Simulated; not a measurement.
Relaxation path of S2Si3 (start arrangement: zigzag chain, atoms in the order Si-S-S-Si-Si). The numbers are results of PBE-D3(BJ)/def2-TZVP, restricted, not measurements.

```xyz
5

Si    -0.4242     0.0000    -3.6905
S      0.6363     0.0000    -1.8453
S     -0.4242     0.0000     0.0000
Si     0.6363     0.0000     1.8453
Si    -0.4242     0.0000     3.6905
```
Charge 0, spin multiplicity 1.

Energy above the end point at the optimiser's evaluations (trial steps that it rejected included):

```
evaluation | kcal/mol
        1 | ############################## 87.81
        3 | ########################## 75.31
        5 | ######################## 70.39
        7 | ####################### 67.76
        9 | ####################### 66.28
       11 | ####################### 66.07
       13 | ###################### 65.66
       15 | ###################### 64.66
       17 | ##################### 62.57
       19 | #################### 59.31
       22 | ################### 56.36
       24 | ################### 55.94
       26 | ################### 55.71
       28 | ################### 54.18
       30 | ########### 31.68
       32 | #### 10.76
       34 | # 3.68
       36 |  0.06
       38 |  0.00
       40 |  0.00
```

Distances along the way (Å):

| evaluation | S2–S3 | Si1–S3 | S2–Si4 | S3–Si5 |
|---|---|---|---|---|
| 1 | 2.13 | 3.69 | 3.69 | 3.69 |
| 8 | 3.55 | 4.38 | 4.92 | 4.15 |
| 16 | 4.04 | 3.18 | 5.00 | 4.23 |
| 24 | 3.83 | 2.26 | 3.93 | 4.17 |
| 32 | 3.23 | 2.20 | 2.04 | 3.28 |
| 40 | 3.35 | 2.20 | 2.10 | 2.33 |

Outcome: the atoms rearrange to a network that is planar, 6 bonds (1 S with 2 neighbours, 1 S with 3 neighbours, 2 Si with 2 neighbours, 1 Si with 3 neighbours); minimum (Cs). The multiplicity was held at 1; other spin states were not compared, and one may lie lower. Another start of this set ends 30.6 kcal/mol lower at this level (three-dimensional, 6 bonds (2 S with 3 neighbours, 3 Si with 2 neighbours); C2v).
